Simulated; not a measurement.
Reaction (ligand exchange at the In–F bond): `[F][InH2]` + `N[SiH2]N` → `N[SiH2][NH][InH2]` + H–F

Program: an electronic-structure code. Geometries: PBE0-D4/def2-TZVP. ΔE: electronic, gas phase. CCSD(T)/CBS is the MP2 limit (def2-TZVPP, def2-QZVPP) plus CCSD(T) − MP2 in def2-TZVPP, frozen cores. This one scheme is used for every species. Functionals use def2-TZVPP. HSE06 is defined as in plane-wave codes. def2 core potentials past Kr. For In outer-core shells are correlated without core-valence functions, which leaves a few kJ/mol of doubt a bond. One conformer a species, not always the lowest. Close contacts that the SMILES don't draw, and that count in the energies: In···N 2.39 Å in `N[SiH2][NH][InH2]`.

CCSD(T)/CBS gives +0.13 eV.

Q: Another level gave +0.18 eV. Which?
A. HSE06-D4/def2-TZVPP
B. CAM-B3LYP-D4/def2-TZVPP
C. CCSD/def2-TZVPP
D. PBE-D4/def2-TZVPP

A: C. CCSD/def2-TZVPP 0.18, PBE-D4 0.33, HSE06-D4 0.26, CAM-B3LYP-D4 0.41 eV.

Largest T1 diagnostic among the species: 0.016.

In def2-TZVPP, CCSD(T) changes the Hartree–Fock value by −0.40 eV (the triples alone add −0.05 eV) and MP2 changes it by −0.46 eV. At CCSD(T), def2-SVP lies −0.05 eV from the extrapolated value and def2-TZVPP +0.00 eV. From PBE to PBE0 (25 % exact exchange), in def2-TZVPP and without D4, ΔE moves by −0.09 eV.

CCSD(T)/CBS has its own doubt, a few kJ/mol and more with outer-core shells, so smaller differences from it don't rank the levels.

Wall times of runs on species here (2 to 11 atoms): HSE06-D4/def2-TZVPP single point, 0.9 s; PBE0-D4/def2-TZVPP single point (4 runs), 0.15 to 5.5 s each; PBE0-D4/def2-TZVP relaxation (4 runs), 0.76 to 50 s each; MP2/def2-QZVPP single point, 38 s. They ran on 2 threads of AMD EPYC 7R13 or Arm Neoverse V2 (where recorded). Some hosts were shared, so the times are rough. The program was a development build.
